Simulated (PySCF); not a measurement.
CH$_{2}$Cl (SMILES [CH2-]Cl), charge -1, singlet, at a GFN2-xTB geometry.

The PySCF input:
```python
from pyscf import gto, scf

mol = gto.Mole()
mol.atom = '''
    C     0.00376299    0.16217920   -1.24958859
    Cl   -0.00156201    0.00018286    0.61906895
    H     0.88406358   -0.49140260   -1.51109367
    H    -0.88008742   -0.48478128   -1.51554685
'''
mol.basis = 'cc-pvdz'
mol.charge = -1
mol.verbose = 4
mol.build()

mf = scf.RHF(mol)
mf.kernel()
mf.analyze()
```

Task: What does this run give for the HOMO-LUMO gap, HOMO energy, nuclear repulsion energy, number of basis functions, total energy?

Result: 
```yaml
HOMO-LUMO gap: 12.45 eV
HOMO energy: -1.59 eV
nuclear_repulsion_energy: 42.3385 Eh
number_of_basis_functions: 42
total_energy: -498.452413 Ha
```

cc-pVDZ has no diffuse functions, which an anion needs. The LUMO is unbound and its energy is set by the basis, so the gap is no property of the ion and would shrink with diffuse functions.
